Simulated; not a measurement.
Results of a calculation; reference values are marked as such.
No3+, 99 electrons, occupied as [Rn] 5f13 (the NIST ground configuration).

Code: a radial shooting solver on a logarithmic mesh with Libxc functionals. Model: scalar-relativistic Kohn-Sham, LDA (Slater exchange, Perdew-Wang correlation), spin-polarised, spherical densities, finite nucleus; open shells are filled with parallel spins first (spin-orbit coupling, left out, can overturn this in heavy ions); Fermi nuclear charge, rms radius 5.9 fm (estimated from 0.836 A^(1/3) + 0.57 fm).

Energy parts (hartree):
| part | energy |
|---|---|
| total | -36522.4561 |
| kinetic | 45115.6693 |
| electron-nucleus | -94376.4084 |
| Hartree | 13291.6194 |
| exchange-correlation | -553.3364 |

Orbitals (lengths in bohr, moments of r in powers of bohr; r(90%) holds 90 % of the orbital's charge):
| orbital | occ. | eigenvalue (hartree) | <r> | r(90%) | <r^2> |
|---|---|---|---|---|---|
| 1s up | 1 | -5507.348 | 0.01162 | 0.0218 | 0.0001929 |
| 1s down | 1 | -5507.348 | 0.01162 | 0.0218 | 0.0001929 |
| 2s up | 1 | -1073.994 | 0.04873 | 0.0766 | 0.002841 |
| 2s down | 1 | -1073.993 | 0.04873 | 0.0766 | 0.002841 |
| 2p up | 3 | -855.6554 | 0.04693 | 0.0770 | 0.002707 |
| 2p down | 3 | -855.6550 | 0.04693 | 0.0770 | 0.002707 |
| 3s up | 1 | -280.5471 | 0.1262 | 0.186 | 0.01827 |
| 3s down | 1 | -280.5413 | 0.1262 | 0.186 | 0.01827 |
| 3p up | 3 | -221.3208 | 0.1329 | 0.199 | 0.02053 |
| 3p down | 3 | -221.3147 | 0.1329 | 0.199 | 0.02053 |
| 3d up | 5 | -177.8729 | 0.1216 | 0.188 | 0.01727 |
| 3d down | 5 | -177.8679 | 0.1216 | 0.188 | 0.01727 |
| 4s up | 1 | -76.29664 | 0.2704 | 0.386 | 0.08253 |
| 4s down | 1 | -76.29240 | 0.2704 | 0.386 | 0.08253 |
| 4p up | 3 | -57.03461 | 0.2961 | 0.427 | 0.09953 |
| 4p down | 3 | -57.03066 | 0.2961 | 0.427 | 0.09953 |
| 4d up | 5 | -40.48876 | 0.3058 | 0.451 | 0.1074 |
| 4d down | 5 | -40.48440 | 0.3058 | 0.451 | 0.1074 |
| 4f up | 7 | -23.96002 | 0.2946 | 0.451 | 0.1006 |
| 4f down | 7 | -23.95401 | 0.2946 | 0.451 | 0.1006 |
| 5s up | 1 | -18.54559 | 0.5452 | 0.768 | 0.3323 |
| 5s down | 1 | -18.52860 | 0.5450 | 0.768 | 0.3321 |
| 5p up | 3 | -12.30394 | 0.6207 | 0.881 | 0.4325 |
| 5p down | 3 | -12.28336 | 0.6205 | 0.881 | 0.4323 |
| 5d up | 5 | -6.57228 | 0.7147 | 1.04 | 0.5801 |
| 5d down | 5 | -6.54958 | 0.7146 | 1.04 | 0.5800 |
| 5f up | 7 | -1.36918 | 1.005 | 1.59 | 1.222 |
| 5f down | 6 | -1.34808 | 1.008 | 1.60 | 1.231 |
| 6s up | 1 | -3.48097 | 1.192 | 1.69 | 1.586 |
| 6s down | 1 | -3.46281 | 1.193 | 1.70 | 1.590 |
| 6p up | 3 | -2.02775 | 1.504 | 2.17 | 2.539 |
| 6p down | 3 | -2.01524 | 1.507 | 2.17 | 2.551 |

The highest occupied level is 5f down at -36.683 eV. The electron density at the nucleus is 1.629e+07 e/bohr^3 (large components only). The spin density at the nucleus is -4.07 e/bohr^3 (1s 0.00, 2s -1.31, 3s -5.38, 4s 3.76, 5s -16.77, 6s 15.63). The density falls to 0.001 e/bohr^3 at r = 3.24 bohr.

Run time: the calculation behind this took 3.8 s of wall time on one thread (processor not recorded).
